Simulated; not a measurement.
`OC[SiH](F)CF` + NH₃ → `N[SiH](F)CO` + fluoromethane  (ligand exchange at the Si–C bond)

Calculated with an electronic-structure code (gas phase, PBE0-D4/def2-TZVP geometries, no zero-point term in ΔE). CCSD(T)/CBS is the MP2 limit (def2-TZVPP, def2-QZVPP) plus CCSD(T) − MP2 in def2-TZVPP, frozen cores. This one scheme is used for every species. Functionals use def2-TZVPP. Each species was taken in one conformer, which may not be the lowest.

```json
{"level": "PBE-D4", "ΔE (eV)": "-0.82"}
{"level": "BLYP-D4", "ΔE (eV)": "-0.86"}
```

What does CCSD(T)/CBS give? (Best estimate.)

Computed: -0.94 eV. The listed levels differ from it by 0.12, 0.08 eV.

Largest T1 diagnostic among the species: 0.011.

In def2-TZVPP, CCSD(T) changes the Hartree–Fock value by +0.15 eV (the triples alone add +0.02 eV) and MP2 changes it by +0.10 eV. From r2SCAN to r2SCAN0 (25 % exact exchange), in def2-TZVPP and without D4, ΔE moves by −0.05 eV. Leaving LDA and LC-ωPBE aside and taking each functional with its dispersion term where it has one, the values, not all of them listed here, spread over 0.19 eV, from BHLYP-D4 to revPBE-D4. LDA lies −0.06 eV from PBE without D4.

CCSD(T)/CBS has its own doubt, a few kJ/mol and more with outer-core shells, so smaller differences from it don't rank the levels.

Wall times of runs on species here (4 to 12 atoms): BLYP-D4/def2-TZVPP single point (4 runs), 0.46 to 3.2 s each; PBE0-D4/def2-TZVP vibrational analysis (4 runs), 7.5 s to 4.3 min each. They ran on 2 to 4 threads of AMD EPYC 7R13 or AMD EPYC 9R45 (where recorded). Some hosts were shared, so the times are rough. The program was a development build.
